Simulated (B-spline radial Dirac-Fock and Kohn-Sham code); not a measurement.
Po¹⁰⁺: scattering cross sections and density moments

System: polonium as Po¹⁰⁺, [Xe] 4f14 5d6.

Model: configuration-average Dirac-Fock orbitals. Program: a radial B-spline solver.

```
Sum of ⟨r⟩                          : 29.82 bohr
Sum of ⟨r²⟩                         : 21.07 bohr²
Sum of ⟨1/r⟩                        : 665.83 per bohr
Langevin diamagnetic susceptibility : -16.7 × 10⁻⁶ cm³/mol
Lamb shielding (α²/3)Σ⟨1/r⟩         : 11820 ppm
```

Coherent scattering is the Thomson cross section weighted by f₀², without anomalous dispersion; incoherent scattering is Klein-Nishina weighted by S. The Lamb formula is the non-relativistic shielding expression. Electron correlation is left out.

```csv
hν (keV),coherent (b),incoherent (b),incoherent per electron (b)
8.0478,2081,8.517,0.115
10,1751,10.69,0.144
17.4793,989.9,16.89,0.228
30,496.2,23.12,0.312
50,237.7,27.79,0.376
100,77.51,29.94,0.405
200,22.89,27.49,0.372
500,4.199,20.78,0.281
```

Incoherent scattering overtakes coherent scattering between 100 and 200 keV.

Values without a named source are computed, but for edge energies of neutral atoms, which are taken from tables.
